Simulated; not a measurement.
The numbers below are computed, except where a source is named.
Au LVIII, 22 electrons, occupied as [Ne] 3s2 3p5 3d5 (not the ground configuration).

Level of theory: scalar-relativistic Kohn-Sham, PBEsol, spin-polarised, spherical densities, finite nucleus; open shells are filled with parallel spins first (spin-orbit coupling, left out, can overturn this in heavy ions); Fermi nuclear charge, rms radius 5.4371 fm (a radial shooting solver on a logarithmic mesh with Libxc functionals).

Energy parts (eV):
total: -431386.01
kinetic: 490942.18
electron-nucleus: -973878.77
Hartree: 57396.21
exchange-correlation: -5845.63

Orbitals (lengths in bohr, moments of r in powers of bohr; <r^-3> diverges for s and p1/2; r(max) is where P^2 peaks):
orbital,occ.,eigenvalue (eV),<r^4>,r(max),<r^-3>,<r>
1s up,1,-84655.87,4.248e-07,0.01042,-,0.01687
1s down,1,-84651.49,4.247e-07,0.01042,-,0.01687
2s up,1,-18083.44,0.00006060,0.06005,-,0.07078
2s down,1,-18053.54,0.00006034,0.06001,-,0.07071
2p up,3,-16175.25,0.00004870,0.04965,25760,0.06383
2p down,3,-16149.38,0.00004842,0.04961,25830,0.06374
3s up,1,-6809.163,0.001816,0.1649,-,0.1754
3s down,1,-6768.788,0.001833,0.1651,-,0.1758
3p up,3,-6249.627,0.001884,0.1630,6672,0.1744
3p down,2,-6209.069,0.001905,0.1632,6616,0.1748
3d up,5,-5729.717,0.001303,0.1307,846.2,0.1554
3d down,0,-5682.341,0.001323,0.1309,843.5,0.1559

The highest occupied level is 3d up at -5729.7 eV. The density falls to 0.001 e/bohr^3 at r = 0.57 bohr. The electron density at the nucleus is 2.291e+06 e/bohr^3 (large components only).

Run time: the calculation behind this took 0.12 s of wall time on one thread (processor not recorded).
